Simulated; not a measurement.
Values are calculated unless marked as measured or tabulated.
Rn X, configuration [Xe] 4f14 5d9.

Level of theory: non-relativistic Kohn-Sham, PBE, spin-polarised, spherical densities, point nucleus; open shells are filled with parallel spins first (spin-orbit coupling, left out, can overturn this in heavy ions); relativity is left out, which matters for an element this heavy (a radial shooting solver on a logarithmic mesh with Libxc functionals).

Energy parts (hartree):
| part | energy |
|---|---|
| total | -21850.5523 |
| kinetic | 21846.0245 |
| electron-nucleus | -51576.7977 |
| Hartree | 8267.2980 |
| exchange-correlation | -387.0772 |

Orbitals (lengths in bohr, moments of r in powers of bohr; r(max) is where P^2 peaks):
1s up: occ. 1; eigenvalue (hartree) -3211.460; r(max) 0.01168
1s down: occ. 1; eigenvalue (hartree) -3211.460; r(max) 0.01168
2s up: occ. 1; eigenvalue (hartree) -551.4673; r(max) 0.06331
2s down: occ. 1; eigenvalue (hartree) -551.4607; r(max) 0.06331
2p up: occ. 3; eigenvalue (hartree) -532.2752; r(max) 0.04904
2p down: occ. 3; eigenvalue (hartree) -532.2701; r(max) 0.04904
3s up: occ. 1; eigenvalue (hartree) -138.0165; r(max) 0.1719
3s down: occ. 1; eigenvalue (hartree) -138.0137; r(max) 0.1719
3p up: occ. 3; eigenvalue (hartree) -128.7811; r(max) 0.1613
3p down: occ. 3; eigenvalue (hartree) -128.7783; r(max) 0.1613
3d up: occ. 5; eigenvalue (hartree) -111.5392; r(max) 0.1262
3d down: occ. 5; eigenvalue (hartree) -111.5347; r(max) 0.1262
4s up: occ. 1; eigenvalue (hartree) -35.83336; r(max) 0.3787
4s down: occ. 1; eigenvalue (hartree) -35.82876; r(max) 0.3787
4p up: occ. 3; eigenvalue (hartree) -31.69145; r(max) 0.3763
4p down: occ. 3; eigenvalue (hartree) -31.68643; r(max) 0.3763
4d up: occ. 5; eigenvalue (hartree) -24.01139; r(max) 0.3655
4d down: occ. 5; eigenvalue (hartree) -24.00522; r(max) 0.3655
4f up: occ. 7; eigenvalue (hartree) -13.49497; r(max) 0.3166
4f down: occ. 7; eigenvalue (hartree) -13.48804; r(max) 0.3166
5s up: occ. 1; eigenvalue (hartree) -10.32916; r(max) 0.8010
5s down: occ. 1; eigenvalue (hartree) -10.29559; r(max) 0.8005
5p up: occ. 3; eigenvalue (hartree) -8.82320; r(max) 0.8326
5p down: occ. 3; eigenvalue (hartree) -8.78886; r(max) 0.8322
5d up: occ. 5; eigenvalue (hartree) -6.24532; r(max) 0.9164
5d down: occ. 4; eigenvalue (hartree) -6.21094; r(max) 0.9161

The highest occupied level is 5d down at -169.01 eV. The spin density at the nucleus is -0.7958 e/bohr^3 (1s -0.0324, 2s -0.1611, 3s -0.1489, 4s 0.1519, 5s -0.6053).

The calculation behind this took 0.24 s on one thread (processor not recorded).
